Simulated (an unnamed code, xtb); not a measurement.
Molecule: sum formula SiOF (charge 0, doublet). SMILES: O=[Si]F

Atoms: Si1, O2, F3. Bonds: Si1-O2, Si1-F3.

Optimised bond lengths (Å) and angles (degrees) at several levels: GFN-FF with xtb; GFN1-xTB with xtb; PBE/def2-TZVP with the unnamed code.

| coordinate | GFN-FF | GFN1-xTB | PBE/def2-TZVP |
|---|---|---|---|
| Si1-O2 | 1.542 | 1.519 | 1.540 |
| Si1-F3 | 1.578 | 1.590 | 1.611 |
| O2-Si1-F3 | 105.1 | 126.9 | 127.2 |
